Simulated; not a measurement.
Species: Re4+. Configuration: [Xe] 4f14 5d3.

Calculated with a radial shooting solver on a logarithmic mesh with Libxc functionals: Dirac Kohn-Sham, exchange-only LDA, spin-unpolarised, spherical densities, point nucleus; open shells fill j = l - 1/2 first.

Energy parts (hartree):
part                   energy
total             -16697.2004
kinetic            18889.2107
electron-nucleus  -41684.4684
Hartree             6412.2222
exchange            -314.1650

Orbitals (lengths in bohr, moments of r in powers of bohr; r(90%) holds 90 % of the orbital's charge):
orbital  occ.  eigenvalue (hartree)       <r^4>      <r^2>  r(90%)  small-component weight
1s1/2       2             -2629.231   5.467e-07  0.0004483  0.0329                8.02e-02
2s1/2       2             -456.8651  0.00008137   0.006824   0.118                1.82e-02
2p1/2       2             -437.3188  0.00004886   0.004863   0.104                1.83e-02
2p3/2       4             -384.4650  0.00007201   0.006060   0.115                1.65e-02
3s1/2       2             -106.9430    0.003001    0.04454   0.290                6.01e-03
3p1/2       2             -98.20798    0.002640    0.04080   0.282                5.95e-03
3p3/2       4             -86.73315    0.003518    0.04736   0.302                5.43e-03
3d3/2       4             -72.02700    0.002375    0.03662   0.275                5.32e-03
3d5/2       6             -69.53441    0.002592    0.03841   0.281                5.17e-03
4s1/2       2             -23.52560     0.07002     0.2195   0.633                2.00e-03
4p1/2       2             -19.88401     0.07612     0.2258   0.648                1.91e-03
4p3/2       4             -17.19821      0.1016     0.2610   0.696                1.70e-03
4d3/2       4             -11.21209      0.1286     0.2826   0.740                1.50e-03
4d5/2       6             -10.71591      0.1408     0.2957   0.757                1.45e-03
5s1/2       2              -4.68262       2.062      1.190    1.48                4.65e-04
5p1/2       2              -3.56691       3.030      1.421    1.63                3.91e-04
4f5/2       6              -3.17081      0.3754     0.4096   0.944                1.05e-03
5p3/2       4              -3.14670       4.174      1.668    1.76                3.37e-04
4f7/2       8              -3.07823      0.4008     0.4224   0.959                1.03e-03
5d3/2       3              -1.65616       13.57      2.898    2.38                1.94e-04
5d5/2       0              -1.61123       14.90      3.041    2.44                1.85e-04
6s1/2       0              -1.41743       57.17      6.375    3.39                1.02e-04
6p1/2       0              -1.13575       95.20      8.197    3.85                8.23e-05
6p3/2       0              -1.06095       120.7      9.254    4.09                7.53e-05

The highest occupied level is 5d3/2 at -45.066 eV. The density falls to 0.001 e/bohr^3 at r = 3.18 bohr.

Time and hardware: the run behind this took 0.25 s of wall time on one thread (processor not recorded).
